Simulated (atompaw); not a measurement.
## Plane-wave convergence, PAW (atompaw) potential for thorium (Th)

atompaw 4.2.0.5 input, output lines left out:

```
Th 90
GGA-PBE scalarrelativistic loggrid 2001 logderivrange -2 5 176
7 7 6 5 0 0
7 1 0
6 2 2
5 3 0
0 0 0
c
c
c
c
c
c
v
c
c
c
c
c
v
c
c
c
v
c
v
3
3.00 2.35 2.60 1.70
y
0.15
n
y
1.15
n
y
3.2
n
y
0.2
n
custom polynom gramschmidtortho gaussian
4 0 ultrasoft
3.00
3.00
3.00
3.00
3.00
3.00
3.00
3.00
```

The pseudo-atom Hamiltonian at the reference potential is diagonalised in spherical Bessel functions j_l(qr) that vanish at 20 bohr, with q² up to the cutoff. All-electron valence levels (Ry): 7s -0.3244, 7p -0.0917, 6d -0.2267, 5f -0.2796.

Question: How do the lowest levels (Ry) of each channel move with the cutoff, and are there ghosts?

Answer:

```csv
cutoff (Ry),s #1,s #2,s #3,p #1,p #2,p #3,d #1,f #1,Σ f·Δε (mRy)
8,-3.6911,-0.3241,-0.0007,-1.7238,-0.0915,0.0497,-0.2256,-0.1565,2.6
10,-3.6934,-0.3242,-0.0007,-1.7290,-0.0916,0.0497,-0.2265,-0.2585,0.8
12,-3.6944,-0.3244,-0.0008,-1.7296,-0.0916,0.0496,-0.2265,-0.2769,0.5
15,-3.6951,-0.3244,-0.0008,-1.7297,-0.0917,0.0496,-0.2266,-0.2784,0.3
400,-3.6964,-0.3244,-0.0008,-1.7300,-0.0917,0.0496,-0.2267,-0.2796,0.0
```

Result: ghost states, extra bound levels that the all-electron valence spectrum of the same l lacks: s at -50.3 eV, p at -23.5 eV (a true bound ghost makes a file unfit for plane-wave use); 10 mRy is reached at 8 Ry and 1 mRy at 10 Ry.

The cutoffs count occupied waves only; the empty 5f level needs 12 Ry at the loose tolerance.

Time and hardware: the atompaw run behind this needed 10 s on one thread (processor not recorded).
